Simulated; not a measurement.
Results of a calculation; reference values are marked as such.
Kinetic energies: the exact non-interacting value of the Kohn-Sham orbitals and orbital-free approximations, as 100 (|E| - |E exact|)/|E exact|, negative where the magnitude is too small. Species: Ra2+ [Rn]; Li2+ 1s1; B4+ 1s1; Li [He] 2s1. Code: a radial shooting solver on a logarithmic mesh with Libxc functionals. Model: non-relativistic Kohn-Sham, LDA (Slater exchange, Perdew-Wang correlation), spin-polarised, spherical densities, point nucleus. Every spin shell is full or empty, so the densities are truly spherical. Functionals are evaluated on that one density, not self-consistently.

functional,Ra2+,Li2+,B4+,Li
exact (hartree),23081.4,4.38013,12.2920,7.24942
Thomas-Fermi,-4.46,-8.47,-8.37,-10.30
TF + vW,+29.80,+91.53,+91.63,+86.88
TF + vW/9,-0.66,+2.64,+2.75,+0.50
TF + vW/5,+2.39,+11.53,+11.63,+9.14
LC94,+0.04,+2.15,+2.24,+0.29
APBEK,+0.06,+2.00,+2.09,+0.24
revAPBEK,+0.19,+2.89,+2.98,+1.10
Perdew 92,-0.65,+2.66,+2.77,+0.52
Pearson,-0.80,-2.42,-2.33,-4.11
PG1,+11.95,+55.09,+55.26,+49.96
DePristo-Kress,-0.19,+2.79,+2.92,-0.30
Ernzerhof,-0.46,+6.53,+6.67,+3.30

Run times: 4 timed runs behind this took 0.07 to 0.34 s of wall time each, on one thread (processor not recorded).
